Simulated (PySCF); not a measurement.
Isomers of C5H3F2N, one GFN2-xTB conformer each. Single-point energies are computed at CAM-B3LYP/def2-SVPD (PySCF, gas phase, no added dispersion term), electronic only.

```json
{"SMILES": "C=C(F)/C(F)=C\\C#N", "GFN2-xTB relative energy (kcal/mol)": "56.1"}
{"SMILES": "Fc1cccc(F)n1", "GFN2-xTB relative energy (kcal/mol)": "0.0"}
{"SMILES": "Fc1cncc(F)c1", "GFN2-xTB relative energy (kcal/mol)": "5.7"}
{"SMILES": "N#C[C@@]1(F)C/C1=C/F", "GFN2-xTB relative energy (kcal/mol)": "69.3"}
{"SMILES": "Fc1ccnc(F)c1", "GFN2-xTB relative energy (kcal/mol)": "1.6"}
```

Conformers: `[CH2:1]=[C:2]([F:3])/[C:4]([F:5])=[CH:6]\[C:7]#[N:8]` with C1–C2–C4–F5 0°.

Question: What does CAM-B3LYP/def2-SVPD give for the same structures?

Answer: 
```
              SMILES  CAM-B3LYP/def2-SVPD E (Eh)  CAM-B3LYP/def2-SVPD (kcal/mol)  GFN2-xTB (kcal/mol)  point group
        Fc1cccc(F)n1                  -446.29517                             0.0                  0.0          C2v
        Fc1ccnc(F)c1                  -446.28785                             4.6                  1.6           Cs
        Fc1cncc(F)c1                  -446.27373                            13.5                  5.7          C2v
   C=C(F)/C(F)=C\C#N                  -446.21698                            49.1                 56.1           Cs
N#C[C@@]1(F)C/C1=C/F                  -446.17600                            74.8                 69.3           C1
```

Both levels put the same isomer lowest; measured from each level's own lowest isomer, the values differ by up to 7.8 kcal/mol (Fc1cncc(F)c1: 5.7 against 13.5). As drawn, the lowest has an aromatic ring, which the highest lacks; the highest has a three-membered ring, a C≡N group and a C=C bond outside aromatic rings, which the lowest lacks.

Question: Which frontier levels, dipoles and rotational constants go with these structures?

Answer: 
```csv
SMILES,"HOMO (eV, CAM-B3LYP/def2-SVPD)",LUMO (eV),dipole (D),"A, B, C (MHz)"
Fc1cccc(F)n1,-9.08,-0.25,3.99,"3754, 1908, 1265"
Fc1ccnc(F)c1,-9.35,-0.14,2.07,"4003, 1784, 1234"
Fc1cncc(F)c1,-9.09,-0.32,0.77,"3882, 1785, 1223"
C=C(F)/C(F)=C\C#N,-9.09,-1.54,4.25,"3377, 1686, 1125"
N#C[C@@]1(F)C/C1=C/F,-9.89,-0.35,4.72,"2887, 1499, 1312"
```

Timing: 5 timed runs behind this (TDDFT CAM-B3LYP/def2-SVPD; inputs of 11 atoms) needed 25 to 51 s of wall time each (median 33 s), on one thread of Arm Neoverse V2 (where recorded). Some hosts were shared, so the times are rough.
